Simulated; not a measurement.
Trial structure: [WF4(OH)]+ (intended: SMILES [OH][W+]([F])([F])([F])[F]), every atom displaced at random, sigma 0.10 A.

```xyz
7

W     -0.2710    -0.3355     0.1961
F      1.4475    -1.1492    -0.3951
F     -0.8145    -0.1925     1.7407
F     -1.0810     0.1750    -1.3397
F     -1.0002    -2.0542    -0.0845
O      0.7211     1.3396    -0.0894
H      0.9981     2.2168    -0.0282
```
Charge +1, spin multiplicity 1.

Method: PBE0/def2-TZVP with def2 ECPs, restricted.

After 6 energy evaluations the energy has fallen by 55.2 kcal/mol and the intended bonds are there. The end point (C3v): minimum.

Final geometry:
```xyz
7

W     -0.1568    -0.3284    -0.0050
F      1.4039    -1.1472    -0.3165
F     -0.7447    -0.1423     1.6754
F     -1.2118     0.1300    -1.3765
F     -0.9459    -1.9614    -0.0303
O      0.6198     1.2871     0.0198
H      1.0355     2.1622     0.0331
```

Spin–orbit coupling is left out, which matters for heavy atoms. Bonds are judged by distance (1.2 times the sum of covalent radii, 1.32 for bridging hydrogen, 1.5 where pieces are held stiffly; atoms across a flat four-ring of two O, N, S or halogen bridges, and doubly bridged s-block atoms, are not joined).
